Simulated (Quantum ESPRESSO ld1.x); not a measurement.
Problem. The mean radii <r> (bohr) of the occupied orbitals of an atom or ion are listed with their occupations. Method: scalar-relativistic Kohn-Sham, LDA (Slater exchange, Perdew-Wang correlation), spin-polarised, spherical densities, point nucleus; computed with ld1.x of Quantum ESPRESSO 7.5.

| orbital | occ. | <r> |
|---|---|---|
| 1s down | 1 | 0.01197 |
| 1s up | 1 | 0.01197 |
| 2s up | 1 | 0.05023 |
| 2s down | 1 | 0.05023 |
| 2p up | 3 | 0.04812 |
| 2p down | 3 | 0.04812 |
| 3s up | 1 | 0.1300 |
| 3s down | 1 | 0.1300 |
| 3p up | 3 | 0.1364 |
| 3p down | 3 | 0.1364 |
| 3d up | 5 | 0.1247 |
| 3d down | 5 | 0.1247 |
| 4s up | 1 | 0.2792 |
| 4s down | 1 | 0.2792 |
| 4p up | 3 | 0.3050 |
| 4p down | 3 | 0.3050 |
| 4d up | 5 | 0.3151 |
| 4d down | 5 | 0.3151 |
| 4f up | 7 | 0.3048 |
| 4f down | 7 | 0.3047 |
| 5s up | 1 | 0.5658 |
| 5s down | 1 | 0.5655 |
| 5p up | 3 | 0.6433 |
| 5p down | 3 | 0.6429 |
| 5d up | 5 | 0.7436 |
| 5d down | 5 | 0.7433 |
| 6s up | 1 | 1.248 |
| 6s down | 1 | 1.251 |
| 6p up | 3 | 1.593 |
| 6p down | 3 | 1.601 |
| 5f up | 7 | 1.105 |
| 5f down | 5 | 1.116 |
| 6f up | 1 | 8.589 |

Name the element and its charge. Open shells, if any, are filled with parallel spins first.

Solution. Z = 100, fermium, charge +1: Fm+ in [Rn] 5f12 6f1. The 1s radius gives Z: for a bare nucleus <r> = (2 gamma + 1)/(2Z) with gamma = sqrt(1 - (Z/c)^2), 0.01184 bohr for Z = 100, and screening makes it slightly larger (0.01197 here). The occupations add up to 99, and the charge is Z minus that.

Cost: the calculation behind this needed 1 s (wall time) on one thread (processor not recorded).
